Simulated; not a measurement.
Neutral darmstadtium inside a hard spherical wall (all orbitals vanish at R), configuration held at [Rn] 5f14 6d9 7s1 and not refilled when levels cross. Method: scalar-relativistic Kohn-Sham, LDA (Slater exchange, Perdew-Wang correlation), spin-polarised, spherical densities, finite nucleus; open shells are filled with parallel spins first (spin-orbit coupling, left out, can overturn this in heavy ions); Fermi nuclear charge, rms radius 6.05 fm (estimated from 0.836 A^(1/3) + 0.57 fm); computed with a radial shooting solver on a logarithmic mesh with Libxc functionals. Eigenvalues in eV for spin up, with the zero of energy where the potential of the charges vanishes at infinity; a dash marks a level that is unbound or too diffuse for the functional's potential to be trusted. A positive occupied level is held by the wall or, in an anion where self-interaction has pushed it up, behind a barrier. The pressure on the wall is -dE/dV.

\begin{tabular}{lrrrrrrrrr}
R (bohr) & E (hartree) & kinetic (hartree) & e(5f) & e(6p) & e(7s) & e(6d) & e(7p, empty) & e(7d, empty) & pressure (GPa) \\ \hline
free & -44653.2519 & 58150.424 & -55.893 & -53.215 & -8.614 & -6.297 & -1.140 & - & 0 \\
15 & -44653.2519 & 58150.424 & -55.893 & -53.215 & -8.614 & -6.297 & -1.135 & 1.517 & < 0.0001 \\
7 & -44653.2472 & 58150.468 & -55.654 & -52.984 & -8.429 & -6.094 & -0.227 & 6.770 & 0.325 \\
6 & -44653.2317 & 58150.587 & -55.154 & -52.506 & -8.021 & -5.673 & 0.896 & 10.119 & 1.93 \\
5 & -44653.1621 & 58151.034 & -53.667 & -51.112 & -6.707 & -4.429 & 3.747 & 16.888 & 12.7 \\
3 & -44650.8808 & 58161.543 & -36.259 & -35.862 & 15.681 & 11.809 & 41.251 & 78.250 & 1140 \\
2.5 & -44646.8953 & 58178.459 & -20.616 & -22.292 & 44.381 & 29.210 & 83.902 & 135.84 & 5010 \\
2 & -44633.1524 & 58234.552 & 12.751 & 10.087 & 122.98 & 73.140 & 189.50 & 265.88 & 29600 \\
1.5 & -44570.8726 & 58469.721 & 100.43 & 120.36 & 383.13 & 219.09 & 506.50 & 626.17 & 271000 \\
\end{tabular}

Run times: 9 timed runs behind this needed 0.3 to 0.38 s of wall time each (median 0.33 s), on one thread (processor not recorded).
